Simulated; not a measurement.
Results of a calculation; reference values are marked as such.
All-electron atom: Mg IV in [He] 2s2 2p4.5 3s0.5 (fractional occupations, a model configuration). Code: a radial shooting solver on a logarithmic mesh with Libxc functionals. Model: scalar-relativistic Kohn-Sham, r2SCAN, spin-polarised, spherical densities, finite nucleus; open shells are filled with parallel spins first; meta-GGA in the generalised Kohn-Sham scheme; Fermi nuclear charge, rms radius 3.057 fm.

Radial electron density D(r) = 4 pi r^2 rho(r):

| r (bohr) | D(r) (e/bohr) | spin D(r) |
|---|---|---|
| 0.004173 | 0.2236 | 0.000467 |
| 0.004705 | 0.2804 | 0.000586 |
| 0.005263 | 0.3459 | 0.000723 |
| 0.005934 | 0.4323 | 0.000905 |
| 0.00669 | 0.5392 | 0.00113 |
| 0.007483 | 0.6613 | 0.00139 |
| 0.008437 | 0.8209 | 0.00173 |
| 0.009513 | 1.016 | 0.00215 |
| 0.01064 | 1.236 | 0.00262 |
| 0.012 | 1.520 | 0.00324 |
| 0.01353 | 1.861 | 0.00400 |
| 0.01513 | 2.238 | 0.00485 |
| 0.01706 | 2.715 | 0.00596 |
| 0.01923 | 3.273 | 0.00730 |
| 0.02151 | 3.874 | 0.00881 |
| 0.02426 | 4.608 | 0.0108 |
| 0.02735 | 5.436 | 0.0131 |
| 0.03059 | 6.289 | 0.0159 |
| 0.03449 | 7.279 | 0.0195 |
| 0.03889 | 8.326 | 0.0240 |
| 0.04349 | 9.328 | 0.0293 |
| 0.04904 | 10.39 | 0.0368 |
| 0.05529 | 11.38 | 0.0466 |
| 0.06185 | 12.19 | 0.0590 |
| 0.06973 | 12.86 | 0.0769 |
| 0.07862 | 13.28 | 0.102 |
| 0.08794 | 13.38 | 0.133 |
| 0.09915 | 13.15 | 0.179 |
| 0.1118 | 12.56 | 0.242 |
| 0.125 | 11.74 | 0.321 |
| 0.141 | 10.64 | 0.430 |
| 0.159 | 9.459 | 0.572 |
| 0.1778 | 8.416 | 0.737 |
| 0.2005 | 7.525 | 0.950 |
| 0.226 | 7.005 | 1.20 |
| 0.2528 | 6.923 | 1.45 |
| 0.285 | 7.257 | 1.74 |
| 0.3214 | 7.930 | 2.01 |
| 0.3595 | 8.699 | 2.22 |
| 0.4053 | 9.454 | 2.37 |
| 0.457 | 9.910 | 2.41 |
| 0.5111 | 9.915 | 2.34 |
| 0.5763 | 9.395 | 2.14 |
| 0.6498 | 8.364 | 1.84 |
| 0.7268 | 7.061 | 1.50 |
| 0.8195 | 5.494 | 1.14 |
| 0.9239 | 3.966 | 0.811 |
| 1.033 | 2.736 | 0.577 |
| 1.165 | 1.727 | 0.415 |
| 1.314 | 1.057 | 0.337 |
| 1.469 | 0.6893 | 0.319 |
| 1.657 | 0.4834 | 0.322 |
| 1.868 | 0.3796 | 0.318 |
| 2.089 | 0.3138 | 0.292 |
| 2.356 | 0.2440 | 0.238 |
| 2.656 | 0.1710 | 0.170 |
| 2.971 | 0.1085 | 0.108 |
| 3.35 | 0.05726 | 0.0572 |
| 3.777 | 0.02533 | 0.0253 |
| 4.224 | 0.009935 | 0.00993 |
| 4.763 | 0.002969 | 0.00297 |
| 5.37 | 0.0007027 | 0.000703 |
| 6.007 | 0.0001453 | 0.000145 |

D(r) has 2 maxima, at r = 0.0865, 0.483 bohr, and minima at 0.245 bohr, inside which lie 2.21 electrons.

Run time: the run behind this took 0.18 s (wall time) on one thread (processor not recorded).
